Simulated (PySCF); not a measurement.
# [Mn(NCS)6]4-: what the settings change

The complex [Mn(NCS)6]4- (charge -4) contains Mn(II), shell d5. The structure is a PBE0-D3(BJ)/def2-SVP, IEF-PCM water geometry optimised for multiplicity 6; coordination octahedral, point group C2, metal–donor distances 2.23 Å.

```
19

Mn    0.0000    0.0000    0.0000
N     0.0007    2.2341    0.0005
C     0.0215    3.4119    0.0124
S     0.0507    5.0469    0.0297
N    -0.0014   -2.2321    0.0024
C    -0.0099   -3.4101    0.0145
S    -0.0227   -5.0450    0.0320
N     0.0005   -0.0024    2.2351
C     0.0093   -0.0391    3.4125
S     0.0215   -0.0911    5.0469
N     0.0024   -0.0005   -2.2351
C     0.0391   -0.0093   -3.4125
S     0.0911   -0.0215   -5.0469
N     2.2321    0.0014   -0.0024
C     3.4101    0.0099   -0.0145
S     5.0450    0.0227   -0.0320
N    -2.2341   -0.0007   -0.0005
C    -3.4119   -0.0215   -0.0124
S    -5.0469   -0.0507   -0.0297
```

Method (PySCF 2.14, density fitting): CASSCF(5,5) with orbitals averaged over all microstates of the shell, strongly contracted NEVPT2 on the averaged canonical orbitals; basis x2c-TZVPall on the metal, x2c-SVPall elsewhere; spin-free X2C; IEF-PCM water; spin-orbit coupling by state interaction with the mean-field operator over all roots.

Base run: NEVPT2 ground state 6A (from 6A1g), next 4B (from 4T1g) at 20310, then 4B (from 4T1g) at 20337 cm⁻¹, 10Dq(CASSCF) 7778, B(CASSCF) 1063, ζ 311 cm⁻¹, g 2.002 2.002 2.002, μeff(300 K) 5.92 μB.

**Question.** What happens with orbitals averaged over the highest spin alone?

**Answer.** NEVPT2 ground state 6A (from 6A1g), next 4B (from 4T1g) at 21111, then 4B (from 4T1g) at 21136 cm⁻¹, 10Dq(CASSCF) 7846, B(CASSCF) 1101, ζ 321 cm⁻¹, g 2.002 2.002 2.002, μeff(300 K) 5.92 μB.

Of two timed runs behind this (inputs of 19 atoms), the shorter needed 2.7 min of wall time and the longer 2.8 min, on one thread of Intel Xeon Platinum 8488C. The hosts were shared with other jobs, which can slow a run.
